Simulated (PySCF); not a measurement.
Someone meant to run B3LYP/def2-SVP (PySCF) on C2H5Cd (SMILES C[CH2][Cd]), doublet, at a GFN2-xTB geometry (such geometries of metal compounds can be far from the true shape) (the spin is typed, not shown lowest) (core potentials on Cd).

Here is a job for PySCF.
```python
from pyscf import gto, scf, dft

mol = gto.Mole()
mol.atom = '''
Cd
C  1 2.475273
C  2 1.515785 1 102.864367
H  2 1.092677 3 111.678229 1 117.869765
H  2 1.092677 4 110.468231 3 -124.936394
H  3 1.095129 2 110.990853 5 -57.382827
H  3 1.095129 6 108.680251 2 122.326165
H  3 1.097172 7 107.090232 6 -115.372393
'''
mol.basis = 'def2-svp'
mol.ecp = {'Cd': 'def2-svp'}
mol.spin = 3
mol.verbose = 4
mol.build()

mf = dft.UKS(mol)
mf.xc = 'b3lyp'
mf.kernel()
mf.analyze()
```

Output, abridged:

```
PySCF version 2.14.0

[INPUT] verbose = 4
[INPUT] num. atoms = 8
[INPUT] num. electrons = 37
[INPUT] charge = 0
[INPUT] spin (= nelec alpha-beta = 2S) = 3
[INPUT] symmetry False subgroup None
[INPUT] Mole.unit = angstrom
[INPUT] Symbol           X                Y                Z      unit          X                Y                Z       unit  Magmom
[...]
nuclear repulsion = 98.4300628460672
number of shells = 38
number of NR pGTOs = 140
number of NR cGTOs = 84
basis = def2-svp
ecp = {'Cd': 'def2-svp'}

******** <class 'pyscf.dft.uks.UKS'> ********
method = UKS
initial guess = minao
damping factor = 0
level_shift factor = 0
DIIS = <class 'pyscf.scf.diis.CDIIS'>
diis_start_cycle = 1
diis_space = 8
diis_damp = 0
SCF conv_tol = 1e-09
SCF conv_tol_grad = None
SCF max_cycles = 50
direct_scf = True
direct_scf_tol = 1e-13
number electrons alpha = 20  beta = 17
XC library pyscf.dft.libxc version 7.1.2
    S. Lehtola, C. Steigemann, M. J. T. Oliveira, and M. A. L. Marques,  SoftwareX 7, 1–5 (2018)
XC functionals = b3lyp
    P. J. Stephens, F. J. Devlin, C. F. Chabalowski, and M. J. Frisch,  J. Phys. Chem. 98, 11623 (1994)
radial grids:
    Treutler-Ahlrichs [JCP 102, 346 (1995); DOI:10.1063/1.469408] (M4) radial grids

becke partition: Becke, JCP 88, 2547 (1988); DOI:10.1063/1.454033
pruning grids: <function nwchem_prune>
grids dens level: 3
symmetrized grids: False
atomic radii adjust function: <function treutler_atomic_radii_adjust>
small_rho_cutoff = 0
Set gradient conv threshold to 3.16228e-05
tot grids = 99672
init E= -232.796665960502

cycle= 1 E= -245.119383937369  delta_E= -12.3  |g|= 1.44  |ddm|= 3.66

cycle= 2 E= -204.450102704712  delta_E= 40.7  |g|= 4.53  |ddm|= 31.2

cycle= 3 E= -246.180809312905  delta_E= -41.7  |g|= 0.698  |ddm|= 31.1

cycle= 4 E= -246.54236518254  delta_E= -0.362  |g|= 0.597  |ddm|= 2.02

cycle= 5 E= -246.734770271657  delta_E= -0.192  |g|= 0.0658  |ddm|= 0.754

cycle= 6 E= -246.740341876  delta_E= -0.00557  |g|= 0.0161  |ddm|= 0.276

cycle= 7 E= -246.740500245465  delta_E= -0.000158  |g|= 0.00789  |ddm|= 0.0304

cycle= 8 E= -246.740537542549  delta_E= -3.73e-05  |g|= 0.00397  |ddm|= 0.016

cycle= 9 E= -246.740546429032  delta_E= -8.89e-06  |g|= 0.00119  |ddm|= 0.00596

cycle= 10 E= -246.740547314552  delta_E= -8.86e-07  |g|= 0.000277  |ddm|= 0.00168

cycle= 11 E= -246.740547357899  delta_E= -4.33e-08  |g|= 6.7e-05  |ddm|= 0.000453

cycle= 12 E= -246.740547361639  delta_E= -3.74e-09  |g|= 2.61e-05  |ddm|= 0.000126

[...]
converged SCF energy = -246.740547362193  <S^2> = 3.7537044  2S+1 = 4.0018518
Total Energy =                        -246.740547362193212
[...]
spin_pop of  0 Cd 4dz^2    -0.00813
spin_pop of  0 Cd 4dxz      0.00714
spin_pop of  0 Cd 4dx2-y2    0.00020
spin_pop of  0 Cd 5dxy      0.01230
spin_pop of  0 Cd 5dyz      0.01010
spin_pop of  0 Cd 5dz^2     0.00818
spin_pop of  0 Cd 5dxz      0.01402
spin_pop of  0 Cd 5dx2-y2    0.00001
spin_pop of  0 Cd 4f-3     -0.00000
spin_pop of  0 Cd 4f-2     -0.00000
spin_pop of  0 Cd 4f-1     -0.00000
spin_pop of  0 Cd 4f+0     -0.00000
spin_pop of  0 Cd 4f+1      0.00001
spin_pop of  0 Cd 4f+2     -0.00000
spin_pop of  0 Cd 4f+3      0.00001
spin_pop of  1 C 1s       -0.00001
spin_pop of  1 C 2s        0.09058
spin_pop of  1 C 3s        0.00394
spin_pop of  1 C 2px       0.75288
spin_pop of  1 C 2py       0.01846
spin_pop of  1 C 2pz       0.02142
spin_pop of  1 C 3px       0.00827
spin_pop of  1 C 3py       0.01569
spin_pop of  1 C 3pz       0.00040
spin_pop of  1 C 3dxy      0.00057
spin_pop of  1 C 3dyz      0.00006
spin_pop of  1 C 3dz^2     0.00002
spin_pop of  1 C 3dxz     -0.00008
spin_pop of  1 C 3dx2-y2   -0.00006
spin_pop of  2 C 1s       -0.00000
spin_pop of  2 C 2s       -0.00378
spin_pop of  2 C 3s        0.00030
spin_pop of  2 C 2px       0.00606
spin_pop of  2 C 2py       0.00345
spin_pop of  2 C 2pz      -0.01295
spin_pop of  2 C 3px       0.00070
spin_pop of  2 C 3py       0.00048
spin_pop of  2 C 3pz       0.00017
spin_pop of  2 C 3dxy      0.00002
spin_pop of  2 C 3dyz      0.00003
spin_pop of  2 C 3dz^2     0.00007
spin_pop of  2 C 3dxz      0.00026
spin_pop of  2 C 3dx2-y2    0.00016
spin_pop of  3 H 1s       -0.01211
spin_pop of  3 H 2s        0.00321
spin_pop of  3 H 2px       0.00016
spin_pop of  3 H 2py       0.00015
spin_pop of  3 H 2pz       0.00019
spin_pop of  4 H 1s       -0.01211
spin_pop of  4 H 2s        0.00321
spin_pop of  4 H 2px       0.00016
spin_pop of  4 H 2py       0.00015
spin_pop of  4 H 2pz       0.00019
spin_pop of  5 H 1s        0.01157
spin_pop of  5 H 2s        0.00550
spin_pop of  5 H 2px       0.00010
spin_pop of  5 H 2py       0.00005
spin_pop of  5 H 2pz       0.00008
spin_pop of  6 H 1s        0.01157
spin_pop of  6 H 2s        0.00550
spin_pop of  6 H 2px       0.00010
spin_pop of  6 H 2py       0.00005
spin_pop of  6 H 2pz       0.00008
spin_pop of  7 H 1s        0.06572
spin_pop of  7 H 2s        0.00050
spin_pop of  7 H 2px       0.00010
spin_pop of  7 H 2py       0.00006
spin_pop of  7 H 2pz       0.00001
In total            20.00000 | 17.00000
Dipole moment(X, Y, Z, Debye):  3.59362,  0.00000,  0.49239
```

Diagnose this run.

The spin was typed as 3, another state of the same parity. The run ends without an error, but with the wrong result: -246.74055 Eh against -246.90687 Eh for the correct input (104.4 kcal/mol). Signs: electrons (alpha, beta) 20, 17 in place of 19, 18; <S^2> 3.75 in place of 0.76. Mend: spin=1.
```diff
 mol.ecp = {'Cd': 'def2-svp'}
-mol.spin = 3
+mol.spin = 1
 mol.build()
```
